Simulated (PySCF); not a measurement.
# Electric field gradients and quadrupole coupling constants

Species: ZnMe(iPr), C₄H₁₀Zn (singlet state).
Geometry (PBE0-D3(BJ)/def2-SVP, Å), atoms numbered from 1 in this order:
```xyz
15
C4H10Zn angstrom
Zn    -0.3320    0.0011    1.1082
C     -0.3111    0.0344    3.0582
H     -0.7896    0.9466    3.4513
H      0.7184    0.0055    3.4511
H     -0.8504   -0.8299    3.4797
C     -0.3554   -0.0300   -0.8618
C      0.3129   -1.2818   -1.4270
C      0.2521    1.2414   -1.4531
H     -1.4250   -0.0586   -1.1456
H     -0.1648   -2.2107   -1.0750
H      1.3798   -1.3411   -1.1506
H      0.2749   -1.2976   -2.5332
H      0.2127    1.2339   -2.5593
H     -0.2701    2.1531   -1.1196
H      1.3148    1.3576   -1.1791
```

Field gradients from the PBE0/pcSseg-1 (pcSseg-2 on Zn) density (PySCF, non-relativistic), principal values in atomic units, ordered |Vxx| ≤ |Vyy| ≤ |Vzz|:

| atom | Vxx | Vyy | Vzz |
| --- | --- | --- | --- |
| Zn1 | 1.6721 | 1.7002 | -3.3723 |

Find the asymmetry η = (Vxx − Vyy)/Vzz and the couplings χ = eQV/h (234.96 MHz × Q in barn × V in au), with Q(67Zn) = 0.15 b.

```tsv
atom	environment	nucleus	η	χzz (MHz)	χxx (MHz)	χyy (MHz)
Zn1	zinc bonded to 2 C	67Zn	0.01	-118.9	58.9	59.9
```

The gradient is axial or nearly so (η below 0.05) at Zn1. 

What is Vzz at Zn1 in SI units (1 au = 9.71736 × 10²¹ V/m²)?

-3.3723 au = -32.770 × 10²¹ V/m².

And the gradient at the other heavy atoms, for which no coupling is worked out here?

```csv
atom,environment,Vzz (au),η
C2,carbon bonded to Zn and 3 H,-0.098,0.00
C6,"carbon bonded to 2 C, Zn and H",-0.142,0.25
C7,carbon bonded to C and 3 H,0.031,0.27
C8,carbon bonded to C and 3 H,0.031,0.28
```

What couplings would deuterons (Q(2H) = 0.00286 b) have in place of the hydrogens, at this geometry?

| atom | bonded to | bond length (Å) | Vzz (au) | η | χzz (kHz) |
| --- | --- | --- | --- | --- | --- |
| H3 | C2 | 1.102 | 0.3015 | 0.05 | 203 |
| H4 | C2 | 1.102 | 0.3016 | 0.05 | 203 |
| H5 | C2 | 1.103 | 0.3014 | 0.05 | 203 |
| H9 | C6 | 1.107 | 0.2862 | 0.07 | 192 |
| H10 | C7 | 1.102 | 0.2921 | 0.02 | 196 |
| H11 | C7 | 1.104 | 0.2886 | 0.02 | 194 |
| H12 | C7 | 1.107 | 0.2831 | 0.02 | 190 |
| H13 | C8 | 1.107 | 0.2831 | 0.02 | 190 |
| H14 | C8 | 1.102 | 0.2919 | 0.02 | 196 |
| H15 | C8 | 1.104 | 0.2887 | 0.02 | 194 |

Geometry: PBE0-D3(BJ)/def2-SVP; no solvent, vibrations or thermal averaging. With so small a basis the couplings can be 20 % off. Field gradients at transition-metal nuclei can change strongly with the functional.

The PBE0/pcSseg-1 Zn:pcSseg-2 NMR shielding run behind this (15 atoms in its input) took 33 s (wall time) on one thread of Arm Neoverse V1, with a peak memory of 1 GiB. The host was shared with other jobs.
